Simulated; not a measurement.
Reactions of `[SiH3][SnH]1[CH2][CH2]1`.

Computed with an electronic-structure code on PBE0-D4/def2-TZVP structures; ΔE is electronic, products minus reactants. CCSD(T)/CBS adds triple-zeta CCSD(T) − MP2 to the extrapolated MP2 energy (def2 sets, frozen cores). This one scheme is used for every species, atoms too. Open shells (•) are unrestricted, without spin–orbit coupling. Spin–orbit coupling would lower the free atoms: a little for C, Si; strongly for Sn. def2 core potentials past Kr. Bonds to I, Sn are less sure, by a few kJ/mol each and by 10 to 20 or more in all where they break to atoms, as the def2 sets lack core-valence functions. One conformer a species, not always the lowest.

Task: Order these by ΔE at CCSD(T)/CBS, lowest first. (An estimate is asked.)
A. `[SiH3][SnH]1[CH2][CH2]1` + HI → `[I][SnH]1[CH2][CH2]1` + SiH₄
B. `[SiH3][SnH]1[CH2][CH2]1` → `C=C[SiH2][SnH3]`
C. `[SiH3][SnH]1[CH2][CH2]1` → `[SiH3][CH]1[CH2][SnH2]1`
D. `[SiH3][SnH]1[CH2][CH2]1` → 2 C• + 8 H• + Si• + Sn•

Result: A (-1.33 eV), B (-0.03 eV), C (+0.33 eV), D (+40.33 eV).

Largest T1 diagnostic: 0.016, for `[SiH3][CH]1[CH2][SnH2]1`.

Wall-clock times of runs on species here (2 to 12 atoms): PBE0-D4/def2-TZVP relaxation (6 runs), 2 to 49 s each; PBE0-D4/def2-TZVP vibrational analysis (4 runs), 3.6 s to 2.7 min each. They ran on 2 to 4 threads of various AMD EPYC, Arm Neoverse and Intel Xeon processors (where recorded). Some hosts were shared, so the times are rough. The program was a development build.
